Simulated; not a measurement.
Compare A (`C[SiH2][Zn][F]`) with its isomer B (`F[CH]([SiH3])[ZnH]`).

Calculated with an electronic-structure code (gas phase, PBE0-D4/def2-TZVP geometries, no zero-point term in ΔE). CCSD(T)/CBS adds triple-zeta CCSD(T) − MP2 to the extrapolated MP2 energy (def2 sets, frozen cores). DFT in def2-TZVPP. Scalar relativity is left out up to krypton. Each species was taken in one conformer, which may not be the lowest.

A:

```xyz
9

C    -0.527    1.183   -0.528
Si   -0.438   -0.415    0.456
Zn    1.627   -1.504    0.256
F     3.184   -2.318    0.101
H    -0.377    0.996   -1.593
H    -1.506    1.650   -0.399
H     0.235    1.892   -0.197
H    -1.510   -1.348    0.005
H    -0.687   -0.136    1.899
```

B:

```xyz
9

F    -0.308   -0.171   -1.923
C    -0.577    0.002   -0.544
Si    0.616   -1.023    0.483
Zn   -0.503    1.937   -0.147
H    -1.598   -0.361   -0.368
H     2.011   -0.538    0.306
H     0.220   -0.822    1.907
H     0.573   -2.474    0.157
H    -0.433    3.450    0.129
```

Problem. Which is lower in electronic energy at CCSD(T)/CBS, and by how much? (Estimate.)

Solution. Computed: A, by 62.0 kcal/mol.

Problem. Give E(B) − E(A) in kcal/mol with HF/def2-TZVPP, CCSD(T)/def2-SVP, CCSD/def2-TZVPP, CCSD(T)/def2-TZVPP, PBE0-D4, LDA (SPW92), PBE-D4. (Estimate.)

Solution. The calculation gave: HF/def2-TZVPP 60.0, CCSD(T)/def2-SVP 58.0, CCSD/def2-TZVPP 59.3, CCSD(T)/def2-TZVPP 58.8, PBE0-D4 60.0, LDA (SPW92) 57.4, PBE-D4 59.1. None reverses the order clearly.

Problem. Does the order hold for the free energy at 298.15 K (harmonic terms from PBE0-D4)? (An estimate is asked.)

Solution. The calculation gave: Yes: G(B) − G(A) = +58.4 kcal/mol, for one conformer each.

Largest T1 diagnostic: 0.015.

Leaving LDA and LC-ωPBE aside and taking each functional with its dispersion term where it has one, the values, not all of them listed here, spread over 3.3 kcal/mol, from BLYP-D4 to PBE-QIDH. LDA lies −2.3 kcal/mol from PBE without D4. The D4 term adds −0.9 kcal/mol with B3LYP and −0.4 kcal/mol with PBE0; it sums over pairs of atoms, weighted by their polarisabilities, and B3LYP, whose exchange is more repulsive, gets the larger term.

B3LYP here is the variant with VWN-RPA as its local correlation; programs differ in this.

Wall times of runs on species here (9 atoms): PBE-D4/def2-TZVPP single point (2 runs), 0.95 to 1.9 s each; BLYP-D4/def2-TZVPP single point (2 runs), 0.75 to 2.6 s each; PBE0-D4/def2-TZVPP single point (2 runs), 1.1 to 2.4 s each; LC-wPBE/def2-TZVPP single point (2 runs), 0.9 to 4.5 s each; PBE0-D4/def2-TZVP relaxation (2 runs), 5 to 18 s each; PBE0-D4/def2-TZVP vibrational analysis (2 runs), 39 s to 2.2 min each. They ran on 4 threads of AMD EPYC 9R45 or Arm Neoverse V2 (where recorded). Some hosts were shared, so the times are rough. The program was a development build.
